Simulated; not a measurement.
Neutral nobelium inside a hard spherical wall (all orbitals vanish at R), configuration held at [Rn] 5f14 7s2 and not refilled when levels cross. Calculated with a radial shooting solver on a logarithmic mesh with Libxc functionals: scalar-relativistic Kohn-Sham, PBEsol, spin-unpolarised, spherical densities, finite nucleus; Fermi nuclear charge, rms radius 5.9 fm (estimated from 0.836 A^(1/3) + 0.57 fm). Eigenvalues in eV, with the zero of energy where the potential of the charges vanishes at infinity; a dash marks a level that is unbound or too diffuse for the functional's potential to be trusted. A positive occupied level is held by the wall or, in an anion where self-interaction has pushed it up, behind a barrier. The pressure on the wall is -dE/dV.

R (bohr) = free: E (hartree) -36533.2955; kinetic (hartree) 45139.822; e(6s) -63.750; e(6p) -25.715; e(5f) -5.852; e(7s) -4.144; e(7p, empty) -0.761; e(6d, empty) -; pressure (GPa) 0
R (bohr) = 20: E (hartree) -36533.2955; kinetic (hartree) 45139.822; e(6s) -63.750; e(6p) -25.715; e(5f) -5.852; e(7s) -4.144; e(7p, empty) -0.758; e(6d, empty) -0.269; pressure (GPa) < 0.0001
R (bohr) = 8: E (hartree) -36533.2853; kinetic (hartree) 45139.908; e(6s) -63.302; e(6p) -25.273; e(5f) -5.410; e(7s) -3.741; e(7p, empty) 0.534; e(6d, empty) 0.387; pressure (GPa) 0.373
R (bohr) = 4: E (hartree) -36532.6030; kinetic (hartree) 45143.120; e(6s) -57.109; e(6p) -19.486; e(5f) 0.880; e(7s) 7.699; e(7p, empty) 21.184; e(6d, empty) 9.066; pressure (GPa) 130
R (bohr) = 3.5: E (hartree) -36531.9240; kinetic (hartree) 45146.187; e(6s) -53.639; e(6p) -16.200; e(5f) 4.621; e(7s) 16.389; e(7p, empty) 34.731; e(6d, empty) 14.333; pressure (GPa) 382
R (bohr) = 3: E (hartree) -36530.2876; kinetic (hartree) 45153.418; e(6s) -47.276; e(6p) -9.718; e(5f) 11.752; e(7s) 34.236; e(7p, empty) 60.405; e(6d, empty) 24.440; pressure (GPa) 1320
R (bohr) = 2: E (hartree) -36511.1115; kinetic (hartree) 45228.506; e(6s) -3.559; e(6p) 43.949; e(5f) 59.374; e(7s) 177.84; e(7p, empty) 240.17; e(6d, empty) 101.82; pressure (GPa) 30700
R (bohr) = 1.5: E (hartree) -36450.1633; kinetic (hartree) 45444.353; e(6s) 101.61; e(6p) 181.15; e(5f) 148.21; e(7s) 491.41; e(7p, empty) 601.47; e(6d, empty) 279.52; pressure (GPa) 257000

Time and hardware: 8 timed runs behind this took 0.17 to 0.22 s of wall time each (median 0.18 s), on one thread (processor not recorded).
